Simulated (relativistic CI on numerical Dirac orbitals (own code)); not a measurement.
## Am43+: q coefficients

These numbers are calculated, not measured: Dirac-Coulomb-Breit CI, KLI orbitals optimised for each configuration, derivatives by finite differences, unscaled Slater integrals, QED left out (own radial code, finite nucleus).

Configurations in the expansion (outside the closed core [Kr] 4d10): 4f6, 4f5.5s, 4f4.5s2. Levels of other configurations are missing.

With x = (α/α₀)² − 1 an excitation energy changes as ω = ω₀ + qx; K = 2q/ω₀ is the relative enhancement. Terms are leading LS components, so labels can repeat.

Lowest level 4f6 5D_0.

| Level | ω₀ (cm⁻¹) | q (cm⁻¹) | K |
| --- | --- | --- | --- |
| 4f6 5D_1 | 94867 | 124800 | 2.63 |
| 4f6 7F_2 | 147262 | 159500 | 2.17 |
| 4f6 3H_6 | 160923 | 118000 | 1.47 |
| 4f6 7F_3 | 173728 | 159900 | 1.84 |
| 4f6 7F_4 | 191272 | 161500 | 1.69 |
| 4f6 5G_5 | 196492 | 155000 | 1.58 |
| 4f6 7F_0 | 215214 | 243800 | 2.27 |
| 4f6 3F_2 | 238814 | 206600 | 1.73 |
| 4f6 5G_6 | 248573 | 244600 | 1.97 |
| 4f6 7F_3 | 257034 | 230700 | 1.8 |
| 4f6 7F_1 | 264990 | 262700 | 1.98 |
| 4f6 7F_4 | 273332 | 239400 | 1.75 |
| 4f6 5L_7 | 275902 | 235600 | 1.71 |
| 4f6 7F_5 | 279000 | 244900 | 1.76 |
| 4f6 3M_10 | 294044 | 229600 | 1.56 |
| 4f6 5D_2 | 294141 | 255500 | 1.74 |
| 4f6 3H_5 | 296301 | 230800 | 1.56 |
| 4f6 5L_8 | 300713 | 239100 | 1.59 |
| 4f6 3F_3 | 307038 | 249400 | 1.62 |
| 4f6 5H_4 | 308811 | 248800 | 1.61 |
| 4f6 5G_2 | 314323 | 246500 | 1.57 |
| 4f6 5H_6 | 316888 | 261700 | 1.65 |
| 4f6 3M_9 | 317658 | 244300 | 1.54 |

At this charge energies of transitions that change n are usually good to better than 1 %, and those within a shell (Δn = 0) to a few per cent.
